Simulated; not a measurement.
PBE against PBE0 for [diboron tetrachloride]+, multiplicity 2. Each level is taken at its own relaxed geometries (where no basis is named, def2-TZVP; DFT functionals carry a dispersion term only where D3 is named).

The structure compared is the lowest at PBE0 among those that both levels reach and that pass the checks made (modes over 15 cm⁻¹, clear bonding, no singlet with degenerate open orbitals and, where defined, T1 under 0.022 for singlets or 0.03 for open shells and <S²> within 0.1 of the pure value). Its geometry at PBE0:

```xyz
6

Cl    -1.5423    -1.2317     0.9797
B     -0.9316    -0.0853    -0.0854
Cl    -1.5367     0.9497    -1.2620
B      0.9316     0.0854     0.0854
Cl     1.7405    -0.9710    -0.9400
Cl     1.3384     1.2532     1.2222
```
Charge +1, spin multiplicity 2.

| quantity | PBE | PBE0 | PBE − PBE0 |
|---|---|---|---|
| mean B–B bond (Å) | 1.846 | 1.879 | -0.033 |
| mean Cl–B bond (Å) | 1.696 | 1.680 | +0.016 |
| highest mode (cm⁻¹) | 1090 | 1152 | -62 |
| harmonic zero-point energy (kcal/mol) | 7.82 | 8.05 | -0.24 |

The ab initio and DFT runs are unrestricted. Only some starts were tried; other isomers or loose complexes may lie lower. Modes are matched by rank, not by symmetry. 

PBE0 is itself an approximate functional, so these are differences between two approximations. Differences are taken before rounding.
Like structures have the same bonds, angles within 12° and torsions within 30°; open shells and d-metal species must also agree within 0.045 Å and 12 % in the top mode, and such a diatomic may not be both longer by over 0.015 Å and stiffer by over 3 % at one level, to screen out the grossest mismatches of electronic state.
Bonds are judged by distance (1.2 times the sum of covalent radii, 1.32 for bridging hydrogen, 1.5 where pieces are held stiffly; atoms across a flat four-ring of two O, N, S or halogen bridges, and doubly bridged s-block atoms, are not joined).
